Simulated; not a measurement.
Fractional charge and spin in the 7s shell of hassium: the spin-up occupation runs from 0 to 1 and the spin-down occupation from 0 to 1; the fullest corner is Hs+, [Rn] 5f14 6d(up 2.5, down 2.5) 7s(up 1, down 1). Method: scalar-relativistic Kohn-Sham, r2SCAN, spin-polarised, spherical densities, finite nucleus; meta-GGA in the generalised Kohn-Sham scheme; Fermi nuclear charge, rms radius of each element as measured or else 0.836 A^(1/3) + 0.57 fm; computed with a radial shooting solver on a logarithmic mesh with Libxc functionals. Energy (eV) minus the two flat planes that join the four corners (they meet along the diagonal where the two added fractions sum to one electron); zero is where a piecewise linear energy would lie.

| down \ up | 0 | 0.25 | 0.5 | 0.75 | 1 |
|---|---|---|---|---|---|
| 0 | 0.000 | -0.699 | -0.929 | -0.693 | 0.000 |
| 0.25 | -0.699 | -0.828 | -0.495 | 0.295 | -0.659 |
| 0.5 | -0.929 | -0.495 | 0.392 | -0.466 | -0.878 |
| 0.75 | -0.693 | 0.295 | -0.466 | -0.781 | -0.656 |
| 1 | 0.000 | -0.659 | -0.878 | -0.656 | 0.000 |

Corners above the fullest one (they belong to Hs2+ and the next ion): (up 1, down 0) 19.402 eV, (up 0, down 1) 19.402 eV, (up 0, down 0) 47.591 eV. With half an added electron in each spin the energy lies 0.392 eV from the planes, and with half an added electron in spin up alone -0.929 eV. The planes are only a guide here: the flat-plane condition holds for ground states with one frontier orbital, while this shell lies below other occupied shells, so the corners above the fullest one are inner-hole states and not the ground states of those ions.

Run times: 15 timed runs behind this took 0.43 to 0.51 s of wall time each (median 0.48 s), on one thread (processor not recorded).
